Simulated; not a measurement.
Reaction (substitution at a C–Br bond): `C/C=C(\O)Br` + NH₃ → `C/C=C(\N)O` + HBr

Isolated molecules relaxed with PBE0-D4/def2-TZVP; ΔE leaves out vibrations. CCSD(T)/CBS is the MP2 limit (def2-TZVPP, def2-QZVPP) plus CCSD(T) − MP2 in def2-TZVPP, frozen cores. This one scheme is used for every species. Double bonds are as drawn, so ΔE can hold a change between cis and trans. DFT in def2-TZVPP. For Br outer-core shells are correlated without core-valence functions, which leaves a few kJ/mol of doubt a bond. Scalar relativity is left out up to krypton. Each species was taken in one conformer, which may not be the lowest.

CCSD(T)/CBS gives -9.5 kJ/mol.

(1) Another level gave -12.4 kJ/mol. Which?
A. HF/def2-TZVPP
B. B2PLYP/def2-TZVPP
C. PBE0/def2-TZVPP
D. SCS-MP2/def2-TZVPP

Largest T1 diagnostic among the species: 0.011.

## Answers

(1) B. B2PLYP -12.4, SCS-MP2/def2-TZVPP -7.6, PBE0 -17.1, HF/def2-TZVPP -26.6 kJ/mol.

In def2-TZVPP, CCSD(T) changes the Hartree–Fock value by +14.7 kJ/mol (the triples alone add +3.3 kJ/mol) and MP2 changes it by +20.5 kJ/mol. From PBE to PBE0 (25 % exact exchange), in def2-TZVPP and without D4, ΔE moves by −5.2 kJ/mol.

CCSD(T)/CBS has its own doubt, a few kJ/mol and more with outer-core shells, so smaller differences from it don't rank the levels.

Wall times of runs on species here (2 to 12 atoms): PBE0-D4/def2-TZVPP single point (4 runs), 0.46 to 3 s each; CCSD(T)/def2-TZVPP single point (4 runs), 0.89 s to 3.8 min each. They ran on 2 to 4 threads of various AMD EPYC and Arm Neoverse processors. The hosts were shared with other jobs. The program was a development build.
